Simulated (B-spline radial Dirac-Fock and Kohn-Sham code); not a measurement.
ΔSCF core binding energies without Breit or QED terms, calculated with a B-spline atomic structure program.

A sound run for Ac⁴⁺, configuration 1s2 2s2 2p6 3s2 3p6 3d10 4s2 4p6 4d10 4f14 5s2 5p6 5d10 6s2 6p5: The ground state converged in 9 iterations, with total energy -25759.39157 Ha, virial ratio 1.83175 and highest orbital energy -55.61 eV. ΔSCF binding energies: K (1s) 107451.9 eV, L3 (2p3/2) 15966.9 eV, M5 (3d5/2) 3270.5 eV.

A second run, with one unsound setting: The ground state converged in 10 iterations, with total energy -30649.36038 Ha, virial ratio 1.27923 and highest orbital energy -56.13 eV. ΔSCF binding energies: K (1s) 47664.2 eV, L3 (2p3/2) 17863.3 eV, M5 (3d5/2) 2981.0 eV.

```
iter   energy (Ha)        error
   1   -30493.98757519  2.46e+01
   2   -30569.44249259  3.30e+00
   3   -30648.68786507  8.82e-01
   4   -30649.25573564  3.76e-01
   5   -30649.35551967  5.88e-02
   6   -30649.36031727  2.99e-03
   7   -30649.36036312  1.25e-03
   8   -30649.36037789  1.18e-04
   9   -30649.36037793  1.84e-05
  10   -30649.36037794  5.29e-07
```

Q: Which fault fits the second run best?
A. unbound anion
B. overfilled shell
C. spline order too low
D. speed of light below Z

A: D. The input had c_factor = 0.4227: c_factor makes c so small that Zα exceeds 1, so any numbers that come out have no meaning.
